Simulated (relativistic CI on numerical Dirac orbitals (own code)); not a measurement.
# Es XXIX: sensitivity of the levels to the model

Base calculation: Dirac-Coulomb-Breit CI, separate exchange-only KLI orbitals for each configuration, model QED, unscaled Slater integrals.

Configuration list (outside the closed core [Kr] 4d10 4f14): 5s2 5p6 5d3, 5s2 5p6 5d2 5f, 5s2 5p5 5d4, 5s2 5p6 5d2 6s, 5s2 5p6 5d2 5g, 5s 5p6 5d4, 5s2 5p6 5d2 6p, 5s2 5p6 5d 5f 6s, 5s 5p6 5d3 5f, 5s2 5p6 5d 6s 6p, 5s2 5p6 5d 5f2, 5s2 5p6 5f3, 5s2 5p6 5f2 6s, 5s2 5p6 5f2 5g, 5s2 5p6 5f2 6p, 5s2 5p6 5d 6s2, 5s2 5p6 5f 6s2, 5s2 5p6 5g 6s2, 5s2 5p6 6s2 6p, 5s2 5p6 5d 5g2, 5s2 5p6 5f 5g2, 5s2 5p6 5g2 6s, 5s2 5p6 5g3, 5s2 5p6 5g2 6p, 5p6 5d5, 5p5 5d6, 5s2 5p6 5d 5f 6p, 5s2 5p6 5f 6s 6p, 5s2 5p6 5f 5g 6p, 5s2 5p6 5f 6p2. Double excitations out of closed p, d and f shells are left out; levels of such configurations are missing from the list, as are those of other unlisted configurations, and high levels can miss mixing partners. These lack a partner that the ground configuration has and come out too high: 5s 5p6 5d3 5f.

Variants: (1) P86 correlation estimate; (2) configuration mixing switched off; (3) non-relativistic limit. Shifts of the energy above 5s2 5p6 5d3 4F_3/2, in cm⁻¹, for the lowest level and the first level of each name with at least 55 % of one term (blank where a level changes its place among those of its configuration and J or its character, or is not in the variant):

| Level | Base | Δ(1) | Δ(2) | Δ(3) |
| --- | --- | --- | --- | --- |
| 5s2 5p6 5d3 4F_3/2 | 0 | 0 | 0 | 0 |
| 5s2 5p6 5d3 4F_5/2 | 125832 | -2 | -1555 | -125832 |
| 5s2 5p6 5d3 4P_1/2 | 148745 | +3 | +1098 | -123272 |
| 5s2 5p6 5d3 4F_7/2 | 271173 | -2 | -1689 |  |
| 5s2 5p6 5d3 2P_1/2 | 295149 | +5 | +1446 | -255599 |
| 5s2 5p6 5d3 2H_11/2 | 304732 | +3 | -2067 | -260743 |
| 5s2 5p6 5d3 2F_7/2 | 320160 | +7 | +1391 | -251857 |
| 5s2 5p6 5d3 2D_3/2 | 358164 | +9 | +4819 | -315544 |

At this charge energies of transitions that change n are usually good to better than 1 %, and those within a shell (Δn = 0) to a few per cent. Terms inside the open d or f shell come out 10 to 20 % too wide with unscaled integrals.

Ionisation energy from the two ground configurations alone: base 823.906 eV; P86 correlation estimate 825.768 eV. The NIST ASD value (theoretical) is 824 eV.

LS names give the leading component of a level, which can be under half, so a name can repeat, a term be missing and a line seem to break the LS rules.

Time and hardware: 4 timed runs behind this took 2 to 2.9 s of wall time each, on one thread of Arm Neoverse V2. The hosts were shared with other jobs.
